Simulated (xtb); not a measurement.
xtb input (GFN1-xTB):

```bash
xtb mol.xyz --gfn 1 --opt tight --chrg 0 --uhf 0
```
mol.xyz:
```
18

C      2.54384328    -0.02186337    -0.33280936
C      1.21355244     0.72221762    -0.38227315
C      0.00515770    -0.17319967    -0.11718862
C     -1.31750015     0.57387087    -0.27441969
C     -2.54293315    -0.32000287    -0.11605114
O      0.09676328    -0.80383387     1.16516243
H      2.58596125    -0.79484291    -1.10385043
H      2.68046608    -0.51076574     0.63179224
H      3.38242610     0.65739244    -0.49501466
H      1.08671786     1.19669990    -1.35999055
H      1.21049679     1.53575570     0.35380144
H      0.02418516    -1.01057454    -0.82242639
H     -1.34693866     1.38586263     0.46277913
H     -1.33020948     1.05504211    -1.25700021
H     -2.53934020    -0.81670221     0.85421913
H     -3.46571417     0.25601819    -0.20320104
H     -2.55984279    -1.09644206    -0.88457693
H      0.08496510    -0.11290816     1.83862055
```

Output:

```
           -------------------------------------------------
          |                Calculation Setup                |
           -------------------------------------------------

           -------------------------------------------------
          |                 G F N 1 - x T B                 |
           -------------------------------------------------

        Reference                      10.1021/acs.jctc.7b00118
      * Hamiltonian:
        H0-scaling (s, p, d)           1.850000    2.250000    2.000000
        zeta-weighting                 0.000000
      * Dispersion:
        s8                             2.400000
        a1                             0.630000
        a2                             5.000000
        s9                             0.000000
      * Repulsion:
        kExp                           1.500000
        rExp                           1.000000
      * Coulomb:
        alpha                          2.000000
        third order                    atomic
        anisotropic                    false
      * Halogen bond correction:
        rad-scale                      1.300000
        damping                        0.440000

          ...................................................
          :                      SETUP                      :
          :.................................................:
          :  # basis functions                  48          :
          :  # atomic orbitals                  48          :
          :  # shells                           36          :
          :  # electrons                        38          :
          :  # halogen bonds                     0          :
          :  max. iterations                   250          :
          :  Hamiltonian                  GFN1-xTB          :
          :  restarted?                      false          :
          :  GBSA solvation                  false          :
          :  PC potential                    false          :
          :  electronic temp.          300.0000000     K    :
          :  accuracy                    1.0000000          :
          :  -> integral cutoff          0.2500000E+02      :
          :  -> integral neglect         0.1000000E-07      :
          :  -> SCF convergence          0.1000000E-05 Eh   :
          :  -> wf. convergence          0.2000000E-04 e    :
          :  Broyden damping             0.4000000          :
          :  net charge                          0          :
          :  unpaired electrons                  0          :
          ...................................................

 iter      E             dE          RMSdq      gap      omega  full diag
   1    -21.9689375 -0.219689E+02  0.754E+00    7.86       0.0  T
   2    -22.0075048 -0.385672E-01  0.458E+00    8.43       1.0  T
   3    -22.0083309 -0.826166E-03  0.539E-01    8.66       1.0  T
   4    -22.0090930 -0.762036E-03  0.791E-02    8.62       1.0  T
   5    -22.0091316 -0.386540E-04  0.682E-03    8.60       3.5  T
   6    -22.0091319 -0.246431E-06  0.214E-03    8.60      11.0  T
   7    -22.0091319 -0.231646E-07  0.221E-04    8.60     106.8  T
[...]
             Fermi-level           -0.2890947 Eh           -7.8667 eV

  Mulliken/CM5 charges         n(s)   n(p)   n(d)
     1C    -0.07909 -0.22956   1.005  3.074  0.000
     2C    -0.06653 -0.17526   1.037  3.029  0.000
     3C     0.21595  0.16909   1.020  2.764  0.000
     4C    -0.06653 -0.17526   1.037  3.029  0.000
     5C    -0.07909 -0.22956   1.005  3.074  0.000
     6O    -0.56302 -0.77965   1.692  4.871  0.000
     7H     0.02824  0.08043   0.972  0.000  0.000
     8H     0.03790  0.09296   0.962  0.000  0.000
     9H     0.02579  0.07715   0.974  0.000  0.000
    10H     0.02371  0.07905   0.976  0.000  0.000
    11H     0.02209  0.07909   0.978  0.000  0.000
    12H     0.02817  0.09536   0.972  0.000  0.000
    13H     0.02209  0.07909   0.978  0.000  0.000
    14H     0.02371  0.07905   0.976  0.000  0.000
    15H     0.03790  0.09296   0.962  0.000  0.000
    16H     0.02579  0.07715   0.974  0.000  0.000
    17H     0.02824  0.08043   0.972  0.000  0.000
    18H     0.33467  0.50748   0.665  0.000  0.000

Wiberg/Mayer (AO) data.
largest (>0.10) Wiberg bond orders for each atom

 ---------------------------------------------------------------------------
     #   Z sym  total        # sym  WBO       # sym  WBO       # sym  WBO
 ---------------------------------------------------------------------------
     1   6 C    3.996 --     2 C    1.017     9 H    0.988     7 H    0.988
                             8 H    0.986
     2   6 C    3.998 --     1 C    1.017     3 C    0.986    11 H    0.979
                            10 H    0.979
     3   6 C    3.915 --     2 C    0.986     4 C    0.986    12 H    0.970
                             6 O    0.952
     4   6 C    3.998 --     5 C    1.017     3 C    0.986    13 H    0.979
                            14 H    0.979
     5   6 C    3.996 --     4 C    1.017    16 H    0.988    17 H    0.988
                            15 H    0.986
     6   8 O    1.934 --     3 C    0.952    18 H    0.883
     7   1 H    1.004 --     1 C    0.988
     8   1 H    1.010 --     1 C    0.986
     9   1 H    1.005 --     1 C    0.988
    10   1 H    1.007 --     2 C    0.979
    11   1 H    1.007 --     2 C    0.979
    12   1 H    1.013 --     3 C    0.970
    13   1 H    1.007 --     4 C    0.979
    14   1 H    1.007 --     4 C    0.979
    15   1 H    1.010 --     5 C    0.986
    16   1 H    1.005 --     5 C    0.988
    17   1 H    1.004 --     5 C    0.988
    18   1 H    0.898 --     6 O    0.883
 ---------------------------------------------------------------------------

Topologies differ in total number of bonds
Writing topology from bond orders to xtbtopo.mol

 dipole moment from electron density (au)
     X       Y       Z
  -0.0558   0.9163  -0.0492  total (Debye):    2.337

           -------------------------------------------------
          |                Geometry Summary                 |
           -------------------------------------------------

      molecular mass/u    :       88.1483734
   center of mass at/Å    :        0.0014406      -0.0133217       0.0154847
  moments of inertia/u·Å² :        0.6909543E+02   0.2633698E+03   0.3014969E+03
rotational constants/cm⁻¹ :        0.2439761E+00   0.6400746E-01   0.5591313E-01

 * 17 selected distances

     #   Z          #   Z                                           value/Å
     1   6 C        2   6 C                                       1.5279587
     2   6 C        3   6 C                                       1.5378800
     3   6 C        4   6 C                                       1.5378800 (max)
     4   6 C        5   6 C                                       1.5279587
     3   6 C        6   8 O                                       1.4152685
     1   6 C        7   1 H                                       1.0909772
     1   6 C        8   1 H                                       1.0904737
     1   6 C        9   1 H                                       1.0901685
     2   6 C       10   1 H                                       1.0940957
     2   6 C       11   1 H                                       1.0953687
     3   6 C       12   1 H                                       1.1003774
     4   6 C       13   1 H                                       1.0953687
     4   6 C       14   1 H                                       1.0940957
     5   6 C       15   1 H                                       1.0904737
     5   6 C       16   1 H                                       1.0901685
     5   6 C       17   1 H                                       1.0909772
     6   8 O       18   1 H                                       0.9657060 (min)

 * 4 distinct bonds (by element types)

   Z      Z             #   av. dist./Å        max./Å        min./Å
   1 H    6 C          11     1.0929586     1.1003774     1.0901685
   6 C    6 C           4     1.5329194     1.5378800     1.5279587
   1 H    8 O           1     0.9657060     0.9657060     0.9657060
   6 C    8 O           1     1.4152685     1.4152685     1.4152685

optimized geometry written to: xtbopt.xyz

           -------------------------------------------------
          | TOTAL ENERGY              -21.763096914070 Eh   |
          | GRADIENT NORM               0.000177870550 Eh/α |
          | HOMO-LUMO GAP               8.532965440193 eV   |
           -------------------------------------------------

------------------------------------------------------------------------
------------------------------------------------------------------------
 total:
 SCF:
Note: The following floating-point exceptions are signalling: IEEE_DENORMAL
normal termination of xtb
 ANC optimizer:
```
